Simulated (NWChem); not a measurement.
|  | SMILES | formula | geometry optimised at |
|---|---|---|---|
| A | N#CO[Si@@H](O)F | CH2FNO2Si | B3LYP/6-31G* (spherical d) |
| B | F[C@@H]1C=C[SiH2]1 | C3H5FSi | PBE0/def2-SVP |
| C | C#CC=C=C(F)F | C5H2F2 | PBE-D3(BJ)/def2-SVP |
| D | C(Br)(=C)C#C | C4H3Br | PBE0/def2-SVP |

### Question
Rank by solvation free energy in water, lowest first, as NWChem gives it at M05-2X/def2-SVP with SMD on gas-phase geometries. Flexible species stand in one conformer each, which need not be the lowest.

### Answer
A (-5.6 kcal/mol), D (-0.8 kcal/mol), B (0.6 kcal/mol), C (1.2 kcal/mol)
